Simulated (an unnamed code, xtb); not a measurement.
One start relaxed at several levels (xtb for GFN2-xTB, else the unnamed code in def2-TZVP; the unnamed code runs restricted): Cl2Cu2, start arrangement: planar ring, atoms in the order Cu-Cl-Cu-Cl.

```xyz
4

Cu    -0.0849     1.1838    -1.0866
Cl    -1.5280     0.2772     0.4214
Cu     0.0849    -1.1838     1.0866
Cl     1.5280    -0.2772    -0.4214
```
Charge 0, spin multiplicity 1.

Bonds are judged by distance (1.2 times the sum of covalent radii, 1.32 for bridging hydrogen, 1.5 where pieces are held stiffly; atoms across a flat four-ring of two O, N, S or halogen bridges, and doubly bridged s-block atoms, are not joined).

```csv
level,first stationary point,lowering from it (kcal/mol),final structure,point group,Cl–Cu bonds (Å),lowest mode (cm⁻¹),"rough cost (core-s, shared machine)"
GFN2-xTB,minimum,0.0,"network as at the start; planar, 4 bonds (2 Cl with 2 neighbours, 2 Cu with 2 neighbours)",D2h,2.231,83,-
PBE0-D3(BJ),minimum,0.0,"network as at the start; planar, 4 bonds (2 Cl with 2 neighbours, 2 Cu with 2 neighbours)",D2h,2.259,89,100
```
